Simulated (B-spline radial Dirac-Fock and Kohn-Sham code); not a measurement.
Core and valence levels of No⁴⁵⁺

System: nobelium as No⁴⁵⁺ in the configuration [Kr] 4d10 4f11; nuclear rms radius 5.8989 fm (A = 259).

Method: Dirac-Fock energy differences between relaxed states, corrected for Breit and QED terms. Computed with a B-spline atomic structure program. The model has no electron correlation. Energies are counted from the vacuum level.

All terms are in eV, carry their sign (relaxation lowers the binding energy) and add up to the binding energy; ⟨r⟩ is the mean radius of the orbital in the initial state.

```csv
subshell,−ε (Koopmans),relaxation,Gaunt,retardation,self-energy,vacuum polarisation,binding energy,⟨r⟩ (bohr)
K,152237.9,-90.57,-767.08,74.55,-527.60,155.32,151082.5,0.012
L1,31289.9,-45.14,-100.17,8.21,-93.33,27.06,31086.6,0.048
L2,30330.2,-51.66,-166.60,14.26,-13.84,4.72,30117.1,0.038
L3,23832.1,-43.37,-99.28,25.10,-8.85,-0.71,23705.0,0.050
M1,9547.6,-18.52,-21.95,1.97,-22.15,6.51,9493.5,0.125
M2,9108.6,-20.20,-35.30,2.47,-3.99,1.29,9052.8,0.117
M3,7547.4,-16.32,-20.82,5.46,-2.59,-0.21,7512.9,0.137
M4,6876.9,-19.80,-16.17,1.72,1.10,-0.24,6843.6,0.117
M5,6583.0,-18.56,-11.78,1.87,0.39,-0.22,6554.7,0.123
N1,3814.7,-3.87,-6.48,0.65,-6.49,1.92,3800.4,0.265
N2,3609.0,-4.14,-10.01,0.75,-1.14,0.39,3594.8,0.261
N3,3152.7,-2.94,-5.71,1.61,-0.76,-0.06,3144.8,0.295
N4,2832.0,-3.37,-4.04,0.45,0.28,-0.07,2825.2,0.286
N5,2749.0,-3.01,-2.86,0.51,0.09,-0.06,2743.7,0.295
"N6,7",2331.1,-3.78,-1.04,0.12,0.23,-0.04,2326.6,0.276
```

For the deepest level, K (1s), the Breit terms make up -0.458 % of the binding energy, QED -0.246 % and orbital relaxation -0.060 %.

Spin-orbit splittings: 2p 6412.1 eV, 3p 1539.9 eV, 3d 288.8 eV, 4p 450.0 eV, 4d 81.53 eV.

Going to the tabulated ground configuration of the next ion removes an electron from N6,7 (4f), computed at 2326.6 eV. NIST lists 2200 ± 110 eV as the ionisation energy of this species (theoretical), -126.63 eV from the computed value. Where a p, d or f shell is open in either ion the computed value averages over both j values and all terms, while the table refers to the lowest levels; that difference holds spin-orbit splitting (largest in heavy or highly charged ions), term energies where several electrons share open shells, and correlation, and it can reach 10 % or more.
